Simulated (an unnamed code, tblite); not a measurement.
Species of one formula, CoO$_{3}$F$_{3}$H$_{6}$⁻ (quartet), each relaxed with B3LYP-D4/def2-SVPD in the unnamed code.

The xTB rows come from tblite. HSE06 is defined as in plane-wave codes, on full-range PBE exchange. Correlated methods freeze 11 core orbitals; core or outer-core shells of Co are correlated, in sets that lack core-valence functions.

Other spin states weren't relaxed.

A: CoO3F3H6⁻ (relaxed from a model of mer-[CoF3(H2O)3]-, whose bonding it doesn't keep)

```xyz
13

Co    0.368    0.121    0.138
F     0.641   -1.177    1.554
F    -0.974   -0.324   -1.109
F     1.769    1.211   -0.500
O    -1.594   -2.597    0.485
O    -0.013    1.256    2.010
O     0.401    1.365   -2.971
H    -0.824   -2.334    1.019
H    -1.597   -1.923   -0.218
H     0.781    1.806    2.047
H     0.238    0.375    2.374
H     1.054    1.462   -2.253
H    -0.248    0.758   -2.575
```

B: CoO3F3H6⁻ (relaxed from a model of fac-[CoF3(H2O)3]-, whose bonding it doesn't keep)

```xyz
13

Co   -0.050   -0.088    0.783
F    -0.451   -0.836   -0.956
F     1.806   -0.411    1.164
F    -1.452   -0.146    2.024
O     0.538    1.911    0.089
O    -3.016   -1.491    0.096
O     1.942    0.228   -1.487
H     1.091    1.526   -0.645
H     1.188    2.170    0.756
H    -2.695   -1.060    0.911
H    -2.247   -1.402   -0.494
H     1.103   -0.271   -1.618
H     2.242   -0.130   -0.623
```

Question: Estimate which lies lowest at each level, and how far above it the others are (kcal/mol).

Answer: 
| level | A | B |
| --- | --- | --- |
| GFN1-xTB | 4.7 | 0.0 |
| GFN2-xTB | 4.5 | 0.0 |
| HF/def2-SVPD | 1.1 | 0.0 |
| PBE-D4/def2-TZVPD | 3.3 | 0.0 |
| r2SCAN-D4/def2-TZVPD | 3.7 | 0.0 |
| PBE0-D4/def2-TZVPD | 3.5 | 0.0 |
| HSE06-D4/def2-TZVPD | 3.4 | 0.0 |
| BHLYP-D4/def2-TZVPD | 3.2 | 0.0 |
| ωB97X-V/def2-TZVPD | 3.2 | 0.0 |
| RPA@PBE/def2-SVPD | 3.6 | 0.0 |
| MP2/def2-SVPD | 4.1 | 0.0 |
Point groups (tolerance 0.1 Å): A not assigned, B not assigned. A and B have the same bonds, so they are conformers or stereoisomers.

Cost (inputs of 13 atoms), wall time on Intel Xeon 6975P-C: MP2/def2-SVPD single point in the unnamed code (2 runs), 10 to 11 s each on 4 threads; PBE0-D4/def2-TZVPD single point in the unnamed code (2 runs), 33 to 34 s each on 4 threads; wB97X-V/def2-TZVPD single point in the unnamed code (2 runs), 93 s each on 4 threads. The hosts were shared with other jobs. The unnamed code was a development build.
